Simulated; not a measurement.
One start relaxed at several levels (unnamed code in def2-TZVP; correlated levels with the program's default frozen cores; PBE unrestricted, r2SCAN unrestricted, B3LYP (VWN5) unrestricted, PBE0 unrestricted, CCSD(T) unrestricted): arsine, multiplicity 1.

```xyz
4

As    -0.0105     0.0044     0.6445
H     -0.7190    -0.9599    -0.2125
H     -0.4890     1.1377    -0.2063
H      1.2186    -0.1822    -0.2257
```
Charge 0, spin multiplicity 1.

CCSD(T) started from a stationary point reached with PBE0/def2-TZVP. Bonds are judged by distance (1.2 times the sum of covalent radii, 1.32 for bridging hydrogen, 1.5 where pieces are held stiffly; atoms across a flat four-ring of two O, N, S or halogen bridges, and doubly bridged s-block atoms, are not joined).

| level | first stationary point | lowering from it (kcal/mol) | final structure | point group | As–H bonds (Å) | lowest mode (cm⁻¹) | rough cost (core-s, shared machine) |
|---|---|---|---|---|---|---|---|
| PBE | minimum | 0.0 | same bonds | C3v | 1.536 | 896 | 30 |
| r2SCAN | minimum | 0.0 | same bonds | C3v | 1.520 | 925 | 50 |
| B3LYP (VWN5) | minimum | 0.0 | same bonds | C3v | 1.526 | 933 | 50 |
| PBE0 | minimum | 0.0 | same bonds | C3v | 1.522 | 921 | 50 |
| CCSD(T) | minimum | 0.0 | same bonds | C3v | 1.519 | 941 | 500 (from a pre-relaxed start) |

No other multiplicity that converged ends lower.
PBE, r2SCAN, B3LYP (VWN5), PBE0: At the end point <S²> = 0.00.
CCSD(T): At the end point <S²> of the reference = 0.00.
